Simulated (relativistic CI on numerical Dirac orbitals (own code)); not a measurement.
Calculated levels, Pa XLV

Computed by Dirac-Coulomb-Breit CI, separate exchange-only KLI orbitals for each configuration, model QED, unscaled Slater integrals (own radial code, finite nucleus).

CI space (outside the closed core [Ar] 3d10): 4s²4p⁶4d¹⁰4f, 4s²4p⁶4d⁹4f², 4s²4p⁵4d¹⁰4f², 4s²4p⁶4d¹⁰5s, 4s²4p⁶4d¹⁰5p, 4s4p⁶4d¹⁰4f², 4s²4p⁴4d¹⁰4f³, 4s²4p⁶4d¹⁰5d, 4s²4p⁶4d⁹4f5s, 4s²4p⁶4d⁸4f²5s, 4s²4p⁶4d¹⁰5f, 4s²4p⁶4d⁹5s², 4s²4p⁶4d⁹4f5p, 4p⁶4d¹⁰4f³, 4s²4p⁶4d⁹5s5p, 4s²4p⁶4d¹⁰5g. Levels of other configurations are missing.

The lowest level is 4s²4p⁶4d¹⁰4f ²F°5/2, with 100 % of that term; Hund's rules for 4s²4p⁶4d¹⁰4f give ²F° with J = 5/2, in agreement.

```csv
No.,Configuration,Term,J,E (eV),%,Next component (%),Landé g
1,4s²4p⁶4d¹⁰4f,²F°,5/2,0.000,100,,0.850
2,4s²4p⁶4d¹⁰4f,²F°,7/2,14.289,100,,1.137
3,4s²4p⁶4d⁹4f²,⁴F,3/2,278.360,88,9 ²D,0.454
4,4s²4p⁶4d⁹4f²,⁴F,5/2,278.689,43,29 ⁴G,0.910
5,4s²4p⁶4d⁹4f²,⁴G,7/2,281.957,37,21 ²F,0.994
6,4s²4p⁶4d⁹4f²,²K,13/2,284.427,45,34 ⁴K,0.971
7,4s²4p⁶4d⁹4f²,⁴H,9/2,286.084,34,23 ²G,0.986
8,4s²4p⁶4d⁹4f²,⁴F,5/2,286.849,24,24 ⁴G,1.022
9,4s²4p⁶4d⁹4f²,⁴I,11/2,288.014,32,25 ²I,0.970
10,4s²4p⁶4d⁹4f²,⁴D,3/2,290.070,41,20 ⁴F,1.098
11,4s²4p⁶4d⁹4f²,⁴G,7/2,290.897,37,20 ²F,1.027
12,4s²4p⁶4d⁹4f²,⁴F,7/2,291.958,40,25 ⁴D,1.175
13,4s²4p⁶4d⁹4f²,⁴P,1/2,292.517,57,27 ⁴D,1.736
14,4s²4p⁶4d⁹4f²,²H,9/2,294.042,23,20 ⁴G,1.052
15,4s²4p⁶4d⁹4f²,⁴F,9/2,294.930,37,26 ⁴G,1.165
16,4s²4p⁶4d⁹4f²,⁴F,5/2,295.598,42,37 ²F,0.954
17,4s²4p⁶4d⁹4f²,⁴K,15/2,295.604,72,23 ²K,1.084
18,4s²4p⁶4d⁹4f²,⁴H,11/2,297.574,49,36 ⁴G,1.160
19,4s²4p⁶4d⁹4f²,²G,7/2,297.687,36,36 ⁴D,1.114
20,4s²4p⁶4d⁹4f²,⁴H,13/2,298.959,43,31 ²I,1.133
21,4s²4p⁶4d⁹4f²,²F,5/2,300.254,32,31 ⁴D,1.090
22,4s²4p⁶4d⁹4f²,²L,17/2,300.569,51,49 ⁴K,1.110
23,4s²4p⁶4d⁹4f²,²H,9/2,300.637,45,29 ²G,0.996
24,4s²4p⁶4d⁹4f²,⁴I,13/2,301.852,42,26 ²K,1.057
25,4s²4p⁶4d⁹4f²,⁴G,9/2,302.173,48,22 ²H,1.111
26,4s²4p⁶4d⁹4f²,²H,11/2,302.222,32,25 ²I,1.059
27,4s²4p⁶4d⁹4f²,²D,3/2,302.294,63,13 ²P,0.952
28,4s²4p⁶4d⁹4f²,²G,7/2,302.774,32,29 ²F,1.083
29,4s²4p⁶4d⁹4f²,⁴D,1/2,303.269,43,36 ²P,0.762
30,4s²4p⁶4d⁹4f²,⁴D,5/2,303.460,35,23 ²D,1.228
31,4s²4p⁶4d⁹4f²,⁴P,3/2,306.179,38,34 ²D,1.150
32,4s²4p⁶4d⁹4f²,⁴H,11/2,306.639,54,18 ⁴G,1.124
33,4s²4p⁶4d⁹4f²,²G,9/2,308.261,40,36 ²H,1.050
34,4s²4p⁶4d⁹4f²,⁴D,7/2,308.472,32,24 ²G,1.125
35,4s²4p⁶4d⁹4f²,⁴I,15/2,309.916,58,36 ²K,1.129
36,4s²4p⁶4d⁹4f²,⁴K,17/2,310.678,51,49 ²L,1.113
37,4s²4p⁶4d⁹4f²,²I,13/2,311.111,53,38 ⁴H,1.117
38,4s²4p⁶4d⁹4f²,²D,5/2,311.207,34,22 ²F,1.153
39,4s²4p⁶4d⁹4f²,²F,7/2,311.894,50,17 ²G,1.128
40,4s²4p⁶4d⁹4f²,²H,11/2,312.505,48,26 ⁴G,1.095
41,4s²4p⁶4d⁹4f²,⁴F,9/2,312.810,40,31 ²G,1.137
42,4s²4p⁶4d⁹4f²,⁴G,5/2,313.895,36,28 ²D,0.893
43,4s²4p⁶4d⁹4f²,⁴F,7/2,314.451,48,29 ²F,1.176
44,4s²4p⁶4d⁹4f²,²H,11/2,314.932,50,33 ⁴G,1.121
45,4s²4p⁶4d⁹4f²,⁴H,13/2,315.304,48,40 ²I,1.132
```

Energies count from the lowest computed level; ° marks odd parity.

The mean weight of the leading LS term, summed over parents, in these 45 levels is 46 %, and that of the leading jj configuration (from the same eigenvectors) 87 %, so jj coupling describes them better and the LS labels are nominal.

At this charge energies of transitions that change n are usually good to better than 1 %, and those within a shell (Δn = 0) to a few per cent.

LS names give the leading component of a level, which can be under half, so a name can repeat, a term be missing and a line seem to break the LS rules.

The calculation behind this needed 1.1 s of wall time on one thread (processor not recorded).
